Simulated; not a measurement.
Polarisabilities and homonuclear dispersion coefficients (atomic units). Method: scalar-relativistic Kohn-Sham, LDA (Slater exchange, Perdew-Wang correlation), spin-unpolarised, spherical densities, finite nucleus; Fermi nuclear charge, rms radius of each element as measured or else 0.836 A^(1/3) + 0.57 fm; computed with a radial shooting solver on a logarithmic mesh with Libxc functionals. Response by self-consistent Sternheimer equations with the Hartree and adiabatic LDA kernel, the relativistic mass of each level held fixed and spin-orbit coupling left out. For heavy and open-shell atoms this level of theory can miss by tens of per cent. "Uncoupled" leaves out the induced potential. Quadrupole and octupole values are given only where no p, d or f shell is open.

\begin{tabular}{lrrrrrrrr}
species & configuration & alpha1 (bohr^3) & alpha1, uncoupled & alpha2 (bohr^5) & alpha3 (bohr^7) & C6 & C8 & recommended alpha1 \\ \hline
Cd & [Kr] 4d10 5s2 & 44.67 & 84.80 & 404.7 & 6853 & 395.8 & 19540 & 46 +/- 2 \\
In+ & [Kr] 4d10 5s2 & 22.77 & 43.79 & 119.2 & 1192 & 155.4 & 4657 & - \\
Sn2+ & [Kr] 4d10 5s2 & 14.37 & 27.32 & 52.74 & 377.5 & 80.64 & 1745 & - \\
Sb3+ & [Kr] 4d10 5s2 & 10.01 & 18.75 & 28.14 & 156.8 & 47.80 & 808.2 & - \\
Te4+ & [Kr] 4d10 5s2 & 7.401 & 13.65 & 16.76 & 76.31 & 30.71 & 424.9 & - \\
I5+ & [Kr] 4d10 5s2 & 5.690 & 10.35 & 10.73 & 41.29 & 20.85 & 243.2 & - \\
Xe6+ & [Kr] 4d10 5s2 & 4.502 & 8.082 & 7.238 & 24.13 & 14.74 & 148.0 & - \\
Cs7+ & [Kr] 4d10 5s2 & 3.640 & 6.460 & 5.079 & 14.98 & 10.75 & 94.43 & - \\
Ba8+ & [Kr] 4d10 5s2 & 2.995 & 5.259 & 3.675 & 9.783 & 8.040 & 62.52 & - \\
\end{tabular}

Recommended values: Schwerdtfeger and Nagle, table of static dipole polarisabilities (2023 update), measured or computed.

Cost: 9 timed runs behind this took 0.58 to 0.65 s of wall time each (median 0.59 s), on one thread (processor not recorded).
